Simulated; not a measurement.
# Nudged elastic band run: Al$_{16}$PH$_{3}$

input.yaml

```yaml
crystal:
  lattice:
    - [5.727565, 0.0, 0.0]
    - [0.0, 5.727565, 0.0]
    - [0.0, 0.0, 17.075]
  atoms:
    - { symbol: Al, position: [0.25, 0.25, 0.0585652] }
    - { symbol: Al, position: [0.75, 0.25, 0.0585652] }
    - { symbol: Al, position: [0.25, 0.75, 0.0585652] }
    - { symbol: Al, position: [0.75, 0.75, 0.0585652] }
    - { symbol: Al, position: [0.00015133, 0.00079876, 0.17480916] }
    - { symbol: Al, position: [0.4999405, -0.00134695, 0.17129171] }
    - { symbol: Al, position: [0.00033278, 0.50416169, 0.17147776] }
    - { symbol: Al, position: [0.50019063, 0.50057624, 0.17162953] }
    - { symbol: Al, position: [0.25597963, 0.25441955, 0.29057592] }
    - { symbol: Al, position: [0.74502674, 0.25463384, 0.2904258] }
    - { symbol: Al, position: [0.25409185, 0.74693574, 0.29341017] }
    - { symbol: Al, position: [0.74728702, 0.746916, 0.29320916] }
    - { symbol: Al, position: [0.0008776, -0.00243411, 0.40059838] }
    - { symbol: Al, position: [0.50164444, 0.00545065, 0.40450614] }
    - { symbol: Al, position: [0.00053743, 0.48828429, 0.40338278] }
    - { symbol: Al, position: [0.50097786, 0.49860249, 0.40825735] }
    - { symbol: P, position: [0.00711369, 0.89440368, 0.539833] }
    - { symbol: H, position: [0.19905134, 0.76426587, 0.57046718] }
    - { symbol: H, position: [0.01222652, 1.0867191, 0.5936889] }
    - { symbol: H, position: [-0.18482133, 0.76926172, 0.57279607] }
basis:
  ecutwfc: 420.0
kpoints:
  mp_grid: { grid: [3, 3, 1] }
hamiltonian:
  xc: lda
  pseudopotentials: { kind: paw, paw: { folder: soft_1 } }
scf:
  occupations: { method: gaussian, width: 0.15 }
  lower_state_search: "off"
neb:
  images: 5
  f_tol: 0.05
  initial_path: idpp
  max_iterations: 32
  constraints: [{ sites: [0, 1, 2, 3] }]
  final_atoms:
    - { symbol: Al, position: [0.25, 0.25, 0.05856515] }
    - { symbol: Al, position: [0.74999999, 0.25, 0.05856515] }
    - { symbol: Al, position: [0.25, 0.74999999, 0.05856515] }
    - { symbol: Al, position: [0.74999999, 0.74999999, 0.05856515] }
    - { symbol: Al, position: [0.00103929, -0.00235703, 0.17259453] }
    - { symbol: Al, position: [0.50057856, -0.00246217, 0.17242658] }
    - { symbol: Al, position: [0.0010572, 0.50193379, 0.17263218] }
    - { symbol: Al, position: [0.50063943, 0.50198807, 0.17245778] }
    - { symbol: Al, position: [0.25114346, 0.24980909, 0.28897499] }
    - { symbol: Al, position: [0.75737341, 0.24984205, 0.28899539] }
    - { symbol: Al, position: [0.24658187, 0.74985311, 0.2933564] }
    - { symbol: Al, position: [0.76041401, 0.74985552, 0.29305188] }
    - { symbol: Al, position: [0.00457526, 0.01667987, 0.40618338] }
    - { symbol: Al, position: [0.50539887, 0.00147097, 0.40016169] }
    - { symbol: Al, position: [0.00433845, 0.48187288, 0.40600198] }
    - { symbol: Al, position: [0.50524085, 0.49816851, 0.40003687] }
    - { symbol: P, position: [0.00425727, 0.74872943, 0.5127016] }
    - { symbol: H, position: [0.01420984, 1.24926559, 0.46996097] }
    - { symbol: H, position: [0.19968148, 0.74697293, 0.56447971] }
    - { symbol: H, position: [-0.18851099, 0.74765564, 0.56550333] }
  order_check: true
```

Launched with:

```bash
$ dft run input.yaml --threads 1 --pin off --max-ram 3072MiB --backend cpu --events-out ev --progress --plain --runs-dir out
```

Output, in part (warnings, iteration lines):

```
NEB end point (image 0): max|allowed force component| = 6.040e-3 eV/Å (the criterion of neb.relax_end_points is 1.000e-2)
NEB end point (image 6): max|allowed force component| = 1.337e-2 eV/Å (the criterion of neb.relax_end_points is 1.000e-2)
NEB iter   1: max|band force component| = 2.378e0 eV/Å  barrier→ = 2.0806 eV  barrier← = 2.5585 eV  Δτ_max = 0.2000 Å  (69 SCF iters)
NEB iter   2: max|band force component| = 1.192e0 eV/Å  barrier→ = 1.3724 eV  barrier← = 1.8504 eV  Δτ_max = 0.2000 Å  (39 SCF iters)
NEB iter   3: max|band force component| = 1.172e0 eV/Å  barrier→ = 0.9495 eV  barrier← = 1.4274 eV  Δτ_max = 0.2000 Å  (35 SCF iters)
NEB iter   4: max|band force component| = 8.427e-1 eV/Å  barrier→ = 0.8654 eV  barrier← = 1.3434 eV  Δτ_max = 0.2000 Å  (35 SCF iters)
NEB iter   5: max|band force component| = 6.158e-1 eV/Å  barrier→ = 0.6579 eV  barrier← = 1.1358 eV  Δτ_max = 0.2000 Å  (36 SCF iters)
NEB iter   6: max|band force component| = 6.505e-1 eV/Å  barrier→ = 0.4338 eV  barrier← = 0.9118 eV  Δτ_max = 0.1019 Å  (34 SCF iters)
NEB iter   7: max|band force component| = 5.174e-1 eV/Å  barrier→ = 0.2798 eV  barrier← = 0.7577 eV  Δτ_max = 0.1014 Å  (34 SCF iters)
NEB iter   8: max|band force component| = 3.110e-1 eV/Å  barrier→ = 0.2014 eV  barrier← = 0.6794 eV  CI = image 1  Δτ_max = 0.2000 Å  (32 SCF iters)
NEB iter   9: max|band force component| = 6.110e-1 eV/Å  barrier→ = 0.2251 eV  barrier← = 0.7031 eV  CI = image 1  Δτ_max = 0.1011 Å  (35 SCF iters)
NEB iter  10: max|band force component| = 6.645e-1 eV/Å  barrier→ = 0.2658 eV  barrier← = 0.7438 eV  CI = image 1  Δτ_max = 0.2000 Å  (32 SCF iters)
NEB iter  11: max|band force component| = 5.639e-1 eV/Å  barrier→ = 0.3231 eV  barrier← = 0.8010 eV  CI = image 1  Δτ_max = 0.2000 Å  (35 SCF iters)
NEB iter  12: max|band force component| = 4.578e-1 eV/Å  barrier→ = 0.3500 eV  barrier← = 0.8279 eV  CI = image 1  Δτ_max = 0.2000 Å  (35 SCF iters)
NEB iter  13: max|band force component| = 3.203e-1 eV/Å  barrier→ = 0.3566 eV  barrier← = 0.8346 eV  CI = image 1  Δτ_max = 0.2000 Å  (34 SCF iters)
NEB iter  14: max|band force component| = 1.739e-1 eV/Å  barrier→ = 0.3585 eV  barrier← = 0.8364 eV  CI = image 1  Δτ_max = 0.2000 Å  (33 SCF iters)
NEB iter  15: max|band force component| = 1.469e-1 eV/Å  barrier→ = 0.3559 eV  barrier← = 0.8338 eV  CI = image 1  Δτ_max = 0.2000 Å  (33 SCF iters)
NEB iter  16: max|band force component| = 2.268e-1 eV/Å  barrier→ = 0.3520 eV  barrier← = 0.8299 eV  CI = image 1  Δτ_max = 0.0760 Å  (32 SCF iters)
NEB iter  17: max|band force component| = 8.796e-2 eV/Å  barrier→ = 0.3514 eV  barrier← = 0.8293 eV  CI = image 1  Δτ_max = 0.0998 Å  (30 SCF iters)
NEB iter  18: max|band force component| = 6.481e-2 eV/Å  barrier→ = 0.3495 eV  barrier← = 0.8275 eV  CI = image 1  Δτ_max = 0.0999 Å  (31 SCF iters)
NEB iter  19: max|band force component| = 1.328e-1 eV/Å  barrier→ = 0.3490 eV  barrier← = 0.8270 eV  CI = image 1  Δτ_max = 0.0501 Å  (30 SCF iters)
NEB iter  20: max|band force component| = 1.341e-1 eV/Å  barrier→ = 0.3489 eV  barrier← = 0.8269 eV  CI = image 1  Δτ_max = 0.1002 Å  (30 SCF iters)
NEB iter  21: max|band force component| = 1.587e-1 eV/Å  barrier→ = 0.3489 eV  barrier← = 0.8268 eV  CI = image 1  Δτ_max = 0.1000 Å  (29 SCF iters)
NEB iter  22: max|band force component| = 7.226e-2 eV/Å  barrier→ = 0.3489 eV  barrier← = 0.8268 eV  CI = image 1  Δτ_max = 0.0828 Å  (29 SCF iters)
NEB iter  23: max|band force component| = 5.893e-2 eV/Å  barrier→ = 0.3489 eV  barrier← = 0.8268 eV  CI = image 1  Δτ_max = 0.0531 Å  (27 SCF iters)
NEB iter  24: max|band force component| = 7.590e-2 eV/Å  barrier→ = 0.3489 eV  barrier← = 0.8268 eV  CI = image 1  Δτ_max = 0.0265 Å  (25 SCF iters)
NEB iter  25: max|band force component| = 3.275e-2 eV/Å  barrier→ = 0.3489 eV  barrier← = 0.8268 eV  CI = image 1  CI's point: of a kind that is not told: the force calls were inconclusive, a negative curvature could not be distinguished from the path's own, the only one lies far off the path, or fixed occupations may fill a level only in part  Δτ_max = 0.0000 Å  (329 SCF iters)
```

The forces met the threshold. The profile has 2 maxima (images 1, 5) with wells between them (image 3): this band takes more than one step, which may be the mechanism or a detour left from its start path. By the program's own check the climbing image is of a kind that is not told: the force calls were inconclusive, a negative curvature could not be distinguished from the path's own, the only one lies far off the path, or fixed occupations may fill a level only in part (lowest curvatures found: -1.19 and 0.07 eV/Å²). Limits of this set-up: coarse k mesh, thin slab, slab without dipole correction, no dispersion correction for a molecule that may bind weakly, PAW files made for another functional.

Final band (atoms are numbered from 1 in the order of the input):

```csv
image,path coordinate (Å),energy (eV),P17–H18 (Å),Al13–H18 (Å),Al15–P17 (Å)
0,0.00,0.00,1.43,3.39,3.29
1,2.30,0.35,1.60,3.03,2.88
2,3.81,-0.41,2.74,3.42,2.46
3,5.32,-0.44,2.90,3.22,2.40
4,6.82,-0.28,2.53,1.93,2.43
5,8.33,-0.24,3.10,1.77,2.40
6,9.84,-0.48,2.95,1.72,2.38
```

Time of the run: 25 min on 1 thread of Arm Neoverse V2 (shared host), peak memory 0.83 GiB.
